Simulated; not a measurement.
Reactions of C2H8BNSi, SMILES `CN1BC1[SiH3]`.

Gas-phase electronic energies from the program, PBE0-D4/def2-TZVP geometries. CBS: MP2 limit from def2 TZ/QZ plus the TZ coupled-cluster correction, frozen cores. This one scheme is used for every species, atoms too. For atomizations the MP2-based limit and the directly extrapolated one differ by several kJ/mol either way, and by 10 to 25 for some Ge, Se and Sn compounds, so smaller differences from it don't rank the levels. Functionals use def2-TZVPP. No spin–orbit coupling; open shells (•) take unrestricted orbitals. Spin–orbit coupling would lower the free atoms: a little for B, C, Si. Elements past krypton have def2 core potentials. For Sn outer-core shells are correlated without core-valence functions, so the limit isn't a true one: a few kJ/mol of doubt a bond, and 10 to 20 or more in all where bonds break to atoms. One conformer a species, not always the lowest.

| reaction | CCSD(T)/CBS(def2) (kJ/mol) |
| --- | --- |
| `CN1BC1[SiH3]` + `C[NH][AlH][OH]` → `C[NH][AlH][O][SiH3]` + `CN1BC1` | -116 |
| `CN1BC1[SiH3]` + `[F][SnH]([F])[F]` → `[F][SnH]([F])[SiH3]` + `CN1BC1F` | ? |
| `CN1BC1[SiH3]` + `C1NCS1` → `[SiH3]N1CSC1` + `CN1BC1` | -48 |
| `CN1BC1[SiH3]` → `CN1BC1` + `[SiH2]` | 233 |
| `CN1BC1[SiH3]` → B• + 2 C• + 8 H• + N• + Si• | 4697 |
| `CN1BC1[SiH3]` → `[SiH3]C1BN1` + `[CH2]` (triplet) | 424 |
| `CN1BC1[SiH3]` + `[SH][SnH3]` → `[SiH3][S][SnH3]` + `CN1BC1` | ? |
| `CN1BC1[SiH3]` + `CC(O)(O)F` → `COC(C)(O)F` + `[SiH3]C1BN1` | ? |
| `CN1BC1[SiH3]` → `BN([SiH3])C=C` | -152 |

(1) Fill in the missing values. (An estimate is asked.)

Largest T1 diagnostic: 0.015, for `[F][SnH]([F])[F]`.

## Answers

(1) Computed: `CN1BC1[SiH3]` + `[F][SnH]([F])[F]` → `[F][SnH]([F])[SiH3]` + `CN1BC1F`: +67.2 kJ/mol; `CN1BC1[SiH3]` + `[SH][SnH3]` → `[SiH3][S][SnH3]` + `CN1BC1`: -68.5 kJ/mol; `CN1BC1[SiH3]` + `CC(O)(O)F` → `COC(C)(O)F` + `[SiH3]C1BN1`: +41.1 kJ/mol.

Wall-clock times of runs on species here (3 to 13 atoms): PBE0-D4/def2-TZVPP single point (17 runs), 0.25 to 9.6 s each on 2 to 4 threads, plus one NVIDIA H100 GPU for 2 of the runs; PBE0-D4/def2-TZVP vibrational analysis (13 runs), 0.9 s to 9.2 min each on 2 to 4 threads, plus one NVIDIA H100 GPU for one of the runs. They ran on various AMD EPYC, Arm Neoverse and Intel Xeon processors (where recorded). Some hosts and some GPUs were shared with other jobs. The program was a development build.
